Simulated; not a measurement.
A set of 12 reactions (redistribution), with CCSD(T)/CBS values in kJ/mol:

```json
{"reaction": "`C[O][In]([OH])[OH]` + `[NH2][Al]([NH2])[O][SiH3]` → `[OH][In]([OH])[O][SiH3]` + `C[O][Al]([NH2])[NH2]`", "ΔE": "10.3"}
{"reaction": "`CC[SiH](O)[SiH3]` + `[NH2][Al]([NH2])[O][SiH3]` → `O[SiH]([SiH3])O[SiH3]` + `C[CH2][Al]([NH2])[NH2]`", "ΔE": "46.0"}
{"reaction": "`[Cl][Hf]([Cl])([Cl])[SeH]` + `[F][In]([F])[O][SiH3]` → `[SiH3][O][Hf]([Cl])([Cl])[Cl]` + `[F][In]([F])[SeH]`", "ΔE": "-151.1"}
{"reaction": "`CN([SiH3])[AsH2]` + `C[Se]C` → `C[Se][AsH2]` + `CN(C)[SiH3]`", "ΔE": "-35.4"}
{"reaction": "`[NH]=[V]([F])([F])[Cl]` + `CC([SiH3])[SiH2]F` → `[CH3][V](=[NH])([F])[Cl]` + `F[SiH2]C(F)[SiH3]`", "ΔE": "208.4"}
{"reaction": "`[SH][SnH3]` + `CBNCF` → `[F][SnH2][SH]` + `CBNC`", "ΔE": "-122.4"}
{"reaction": "`[CH3][AlH][SiH2]Cl` + `F[Si](Cl)(Cl)[GeH3]` → `[CH3][AlH][SiH2]F` + `Cl[Si](Cl)(Cl)[GeH3]`", "ΔE": "19.0"}
{"reaction": "`[F][GeH2][AlH2]` + `C[SiH](N)[SiH2]O` → `O[SiH2][GeH2][F]` + `C[SiH](N)[AlH2]`", "ΔE": "13.4"}
{"reaction": "`BB(C)[SiH2]F` + `[SeH][SnH3]` → `BB[SiH2]F` + `[CH3][SnH2][SeH]`", "ΔE": "3.9"}
{"reaction": "`[SiH3][BH][GaH2]` + `CN[SiH2]CCl` → `ClC[SiH2][GaH2]` + `CNB[SiH3]`", "ΔE": "-133.4"}
{"reaction": "`[NH2][Ga]([SH])[SH]` + `[OH][In]([F])[SH]` → `[F][Ga]([SH])[SH]` + `[NH2][In]([OH])[SH]`", "ΔE": "5.5"}
{"reaction": "`[Cl][AlH][Cl]` + `CO[Si](Cl)(Cl)[SeH]` → `C[O][AlH][Cl]` + `Cl[Si](Cl)(Cl)[SeH]`", "ΔE": "42.6"}
```

Calculated with an electronic-structure code (gas phase, PBE0-D4/def2-TZVP geometries, no zero-point term in ΔE). CCSD(T)/CBS adds triple-zeta CCSD(T) − MP2 to the extrapolated MP2 energy (def2 sets, frozen cores). This one scheme is used for every species. DFT in def2-TZVPP. B3LYP here is the variant with VWN-RPA as its local correlation; programs differ in this. def2 core potentials past Kr. For As, Ga, Ge, Hf, In, Se, Sn, V outer-core shells are correlated without core-valence functions, which leaves a few kJ/mol of doubt a bond. Scalar relativity is left out up to krypton. Each species was taken in one conformer, which may not be the lowest. Close contacts that the SMILES don't draw, and that count in the energies: Ga···Cl 2.76 Å in `ClC[SiH2][GaH2]`.

Question: Give the mean, mean absolute and largest difference (level minus CCSD(T)/CBS, kJ/mol) for: PBE-D4, r2SCAN-D4, PBE0-D4, ωB97X-V, B2PLYP, PBE0, B3LYP, MP2/def2-TZVPP, SCS-MP2/def2-TZVPP, CCSD(T)/def2-TZVPP, MP2/def2-QZVPP, HF/CBS(def2), MP2/CBS(def2), CCSD/CBS(def2). (Estimate.)

Answer: The calculation gave: 
| level | mean | mean absolute | largest |
| --- | --- | --- | --- |
| PBE-D4 | -0.7 | 7.2 | -16.0 |
| r2SCAN-D4 | 1.1 | 5.5 | 16.4 |
| PBE0-D4 | 0.0 | 6.0 | 13.1 |
| ωB97X-V | 0.9 | 3.3 | 10.5 |
| B2PLYP | 0.4 | 4.0 | 11.7 |
| PBE0 | -0.5 | 6.1 | 13.2 |
| B3LYP | -1.5 | 4.9 | -15.2 |
| MP2/def2-TZVPP | 2.4 | 4.9 | 27.5 |
| SCS-MP2/def2-TZVPP | 1.8 | 3.7 | 15.7 |
| CCSD(T)/def2-TZVPP | 1.3 | 3.4 | 12.0 |
| MP2/def2-QZVPP | 1.6 | 4.3 | 25.8 |
| HF/CBS(def2) | 1.4 | 8.8 | 27.9 |
| MP2/CBS(def2) | 1.0 | 4.2 | 23.9 |
| CCSD/CBS(def2) | -0.2 | 2.2 | -7.5 |

The largest T1 diagnostic in the set is 0.031, for `[CH3][V](=[NH])([F])[Cl]` (customary mark 0.02).

CCSD(T)/CBS is a level of theory with its own doubt, and the functionals carry their triple-zeta basis error, so these figures describe this set and don't rank the functionals.

Wall times of runs on species here (4 to 15 atoms): PBE-D4/def2-TZVPP single point (47 runs), 0.8 to 7.5 s each on 2 to 4 threads, plus one NVIDIA H100 GPU for 3 of the runs; r2SCAN-D4/def2-TZVPP single point (47 runs), 1.6 to 13 s each on 2 to 4 threads, plus one NVIDIA H100 GPU for 3 of the runs; wB97X-V/def2-TZVPP single point (47 runs), 2.5 to 22 s each on 2 to 4 threads, plus one NVIDIA H100 GPU for 3 of the runs; MP2/def2-QZVPP single point (43 runs), 4.1 to 59 s each on 2 to 4 threads, plus one NVIDIA H100 GPU for 5 of the runs; PBE0-D4/def2-TZVP relaxation (47 runs), 3.3 s to 7.7 min each on 2 to 4 threads, plus one NVIDIA H100 GPU for 5 of the runs; PBE0-D4/def2-TZVP vibrational analysis (35 runs), 11 s to 5.8 min each on 2 to 4 threads, plus one NVIDIA H100 GPU for 2 of the runs. They ran on various AMD EPYC, Arm Neoverse and Intel Xeon processors (where recorded). Some hosts and some GPUs were shared, so the times are rough. The program was a development build.
